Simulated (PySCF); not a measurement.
C₄H₁₁AlClN, singlet, at a GFN2-xTB geometry (such geometries of metal compounds can be far from the true shape), atoms displaced at random by about 0.03 Å a coordinate; PySCF with R2SCAN/STO-3G, gradient.

The PySCF input:
```python
from pyscf import gto, scf, dft

mol = gto.M(
    atom='''
Al   -0.122574    0.304304    1.284121
Cl   -2.009562    0.197202    1.847720
H     0.951143    0.349726    2.337085
N     0.442741    0.443678   -0.469133
C     1.908273    0.423917   -0.579137
C     2.471633   -1.034869   -0.617282
C    -0.316312    0.454672   -1.612705
C    -0.338152   -0.873147   -2.414913
H     2.175826    0.867085   -1.617324
H     2.363773    0.918177    0.225908
H     3.637512   -0.996962   -0.603064
H     2.219584   -1.489823    0.331151
H     2.134240   -1.578780   -1.448147
H    -1.350965    0.637974   -1.316122
H    -0.027435    1.321023   -2.268836
H    -0.602952   -1.664352   -1.780126
H    -1.113773   -0.869987   -3.232124
H     0.619637   -1.015134   -2.891417
''',
    basis='sto-3g',
    charge=0,
    spin=0,
    verbose=3,
)

mf = dft.RKS(mol)
mf.xc = 'r2scan'
mf.conv_tol = 1e-4
mf.kernel()
g = mf.nuc_grad_method()
grad = g.kernel()
```

It wrote (shortened):

```
converged SCF energy = -905.832930130502
--------------- RKS gradients ---------------
         x                y                z
0 Al    -0.0750513392    -0.0075700351     0.0550484497
1 Cl     0.0576083676     0.0032061284    -0.0110118865
2 H     0.0043964920     0.0004913343     0.0041908873
3 N    -0.0212275732    -0.0005654926    -0.1478119953
4 C     0.0089008666     0.0297971619     0.0985643900
5 C    -0.0735311571    -0.0360461168    -0.0412336592
6 C     0.0456243533    -0.0152304675     0.0688188899
7 C     0.0178268555    -0.0309022369     0.0511939844
8 H     0.0018358875     0.0007910151    -0.0371278988
9 H    -0.0223465689    -0.0304539361    -0.0339818865
10 H     0.0432667677     0.0013245952     0.0078530721
11 H     0.0094293797     0.0160633042    -0.0076105769
12 H     0.0143492523     0.0244736433     0.0301300768
13 H     0.0141370408    -0.0049392559    -0.0016064563
14 H     0.0017709793     0.0105502749     0.0039305601
15 H     0.0024932625     0.0361453314    -0.0284134729
16 H    -0.0136419291    -0.0067353250    -0.0140428152
17 H    -0.0130643823     0.0102295737     0.0040542731
----------------------------------------------
```
